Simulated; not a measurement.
Reactions of `C[O][AlH][GeH3]`.

Program: an electronic-structure code. Geometries: PBE0-D4/def2-TZVP. ΔE: electronic, gas phase. CCSD(T)/CBS adds triple-zeta CCSD(T) − MP2 to the extrapolated MP2 energy (def2 sets, frozen cores). This one scheme is used for every species. DFT in def2-TZVPP. def2 core potentials past Kr. For Br, Cd, Ge, Se outer-core shells are correlated without core-valence functions, which leaves a few kJ/mol of doubt a bond. Scalar relativity is left out up to krypton. One conformer a species, not always the lowest.

```csv
reaction,CCSD(T)/CBS(def2) (kcal/mol)
`C[O][AlH][GeH3]` + H–F → `[F][AlH][GeH3]` + CH₃OH,-11.2
`C[O][AlH][GeH3]` + `[CH3][Cd][F]` → `[CH3][AlH][GeH3]` + `C[O][Cd][F]`,35.4
`C[O][AlH][GeH3]` + HCl → `C[O][AlH][Cl]` + GeH₄,?
`C[O][AlH][GeH3]` + `C[SeH]` → `C[Se][GeH3]` + `C[O][AlH2]`,?
`C[O][AlH][GeH3]` + `F[SiH](F)Br` → `C[O][AlH][Br]` + `F[SiH](F)[GeH3]`,?
`C[O][AlH][GeH3]` → `C[O][GeH2][AlH2]`,31.1
`C[O][AlH][GeH3]` + `CF` → `C[O][AlH][CH2]F` + GeH₄,12.8
`C[O][AlH][GeH3]` + `N[SiH2]CBS` → `C[O][AlH][BH]S` + `N[SiH2][CH2][GeH3]`,19.2
`C[O][AlH][GeH3]` + `N=C(N)S` → `N=[C](S)[GeH3]` + `C[O][AlH][NH2]`,-14.7
`C[O][AlH][GeH3]` + `C[O][Zn][F]` → `[F][AlH][GeH3]` + `C[O][Zn][O]C`,-1.8
```

Fill in the missing values. (An estimate is asked.)

The program gave: `C[O][AlH][GeH3]` + HCl → `C[O][AlH][Cl]` + GeH₄: -33.8 kcal/mol; `C[O][AlH][GeH3]` + `C[SeH]` → `C[Se][GeH3]` + `C[O][AlH2]`: -5.9 kcal/mol; `C[O][AlH][GeH3]` + `F[SiH](F)Br` → `C[O][AlH][Br]` + `F[SiH](F)[GeH3]`: -11.4 kcal/mol.

Largest T1 diagnostic: 0.018, for `C[O][Cd][F]`.

Wall-clock times of runs on species here (2 to 13 atoms): PBE0-D4/def2-TZVPP single point (27 runs), 0.15 to 9.6 s each; PBE0-D4/def2-TZVP vibrational analysis (18 runs), 1.2 s to 3 min each. They ran on 2 to 4 threads of various AMD EPYC, Arm Neoverse and Intel Xeon processors (where recorded). Some hosts were shared, and the program was a development build.
